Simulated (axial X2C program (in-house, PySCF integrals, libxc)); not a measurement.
How the levels of SPaS (f(δφ)0 s1 f(π)0 orbitals) move with the bond length

Computed with an axial X2C code built on PySCF integrals: two-component X2C with atomic mean-field Coulomb and Gaunt terms, basis S dyall-v3z, Pa dyall-v3z (cores contracted in-house). Orbitals come from Hartree–Fock averaged over the configuration Pa f(δφ)0 s1 f(π)0; CI then distributes these electrons over the f(δφ), s, f(π) shells of Pa.

At S–Pa–S held linear, both bonds 2.336 Å:

```tsv
Ω	energy (cm⁻¹)	g∥	configuration
1/2	0	2.00	100% s1
5/2	14522	4.21	100% f(δφ)1
3/2	15638	2.22	100% f(δφ)1
7/2	18262	8.00	100% f(δφ)1
5/2	19152	5.79	100% f(δφ)1
3/2	21530	3.78	100% f(π)1
1/2	21913	0.86	100% f(π)1
```

g∥ is the magnitude of 2⟨Lz + ge Sz⟩ for the +Ω component. The lowest 14 levels at most are listed.

At S–Pa–S held linear, both bonds 2.756 Å:

```
  Ω  energy (cm⁻¹)    g∥  configuration
5/2              0  4.14    100% f(δφ)1
1/2           1205  1.99        100% s1
3/2           2662  2.28    100% f(δφ)1
7/2           4154  8.00    100% f(δφ)1
5/2           7051  5.86    100% f(δφ)1
3/2          10507  3.72     100% f(π)1
1/2          11366  0.89     100% f(π)1
```

The lowest level lies 24573 cm⁻¹ above the lowest at the first distance.

(1) How does the gap from the lowest to the fifth level change between the two distances?

There is no dynamic correlation: spin–orbit spacings and, for f shells, spacings inside one term are the most reliable numbers, splittings between terms come out too wide, and energies between configurations are not reliable, so the lowest level need not be the ground state of the molecule. At most 6 roots were kept for each Ω > 0 (twice that for Ω = 0) within 3.5 eV of the lowest, so higher up levels can be missing between those listed; levels with Ω > 0 are doubly degenerate and listed once, Ω = 0 levels singly. States that fill the shells left empty in the average are placed too high. The molecule was held linear; bending was not examined.

Answers

(1) From 19152 to 7051 cm⁻¹, a factor of 0.37.

Run times: of two timed runs behind this (inputs of 3 atoms), the shorter needed 12 s of wall time and the longer 14 s, on one thread of Intel Xeon Platinum 8375C (Ice Lake). The hosts were shared with other jobs.
